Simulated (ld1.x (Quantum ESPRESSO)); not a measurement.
How hard is this nickel TM potential?

```json
{
  "Element": "Ni",
  "Generator": "ld1.x (Quantum ESPRESSO) 7.5",
  "Type": "norm-conserving Troullier–Martins (Kleinman–Bylander form)",
  "Functional": "LDA (PZ)",
  "Relativity": "fully relativistic",
  "Frozen core": "[Ne] 3s2",
  "Valence charge": "16",
  "Reference configuration": "3p6 3d8 4s1.5 4p0.5",
  "Partial waves": "4s (bound): rc 2.30 bohr; 3p (bound): rc 1.05 bohr; 3d (bound): rc 0.90 bohr",
  "Local potential": "the d channel",
  "Core correction": "Bessel-smoothed model core, default radius (core density twice the valence density)"
}
```

Open shells are filled in proportion to 2j + 1 (rel_dist='average').

Occupied shells without a wave of their own: 4p. They enter only through the test configuration that unscreens the potential, and ld1.x also counts them in the model core charge.

The pseudo-atom Hamiltonian at the reference potential is diagonalised in spherical Bessel functions j_l(qr) that vanish at 20 bohr, with q² up to the cutoff. All-electron valence levels (Ry): 4s -0.4799, 3p1/2 -5.4212, 4p1/2 -0.1392, 3p3/2 -5.2580, 4p3/2 -0.1346, 3d3/2 -0.7561, 3d5/2 -0.7383.

**Question.** How do the lowest levels (Ry) of each channel move with the cutoff, and are there ghosts?

**Answer.**

```csv
cutoff (Ry),s #1,s #2,p1/2 #1,p1/2 #2,p1/2 #3,p3/2 #1,p3/2 #2,d3/2 #1,d5/2 #1,f #1,Σ f·Δε (mRy)
8,-2.0979,-0.4751,-1.5346,-0.0315,0.0635,-1.5268,-0.0314,0.0430,0.0430,0.0989,29064.4
18,-14.6101,-0.4785,-3.4179,-0.0785,0.0425,-3.3749,-0.0776,0.0421,0.0421,0.0989,17870.2
35,-26.3116,-0.4799,-4.9781,-0.1227,0.0321,-4.8624,-0.1199,0.0408,0.0408,0.0989,8765.5
55,-32.9324,-0.4799,-5.3612,-0.1363,0.0297,-5.2085,-0.1322,0.0358,0.0358,0.0989,6568.2
90,-36.7285,-0.4799,-5.4205,-0.1390,0.0292,-5.2574,-0.1345,-0.1541,-0.1541,0.0989,4733.9
140,-37.7236,-0.4799,-5.4210,-0.1391,0.0292,-5.2579,-0.1346,-0.5917,-0.5917,0.0989,1229.8
230,-37.7955,-0.4799,-5.4212,-0.1391,0.0292,-5.2581,-0.1346,-0.7433,-0.7433,0.0989,16.1
400,-37.8019,-0.4799,-5.4212,-0.1392,0.0292,-5.2581,-0.1346,-0.7453,-0.7453,0.0989,0.0
```

Result: ghost state, extra bound levels that the all-electron valence spectrum of the same l lacks: s at -514.3 eV (a true bound ghost makes a file unfit for plane-wave use); 10 mRy is reached at 260 Ry and 1 mRy at over 300 Ry.

Note: ghost state, extra bound levels that the all-electron valence spectrum of the same l lacks: s at -514.3 eV. A true bound ghost makes a file unfit for plane-wave use. ld1.x takes every shell without a wave as core, so the model core holds the 4p electrons as well and exchange and correlation see them twice. This cancels in the reference configuration, but the file is broken for other ones, and its errors say nothing about a proper core correction. 2 of 7 tests not solved or not reliable.

The run behind this took 1.7 s (wall time) on one thread (processor not recorded).
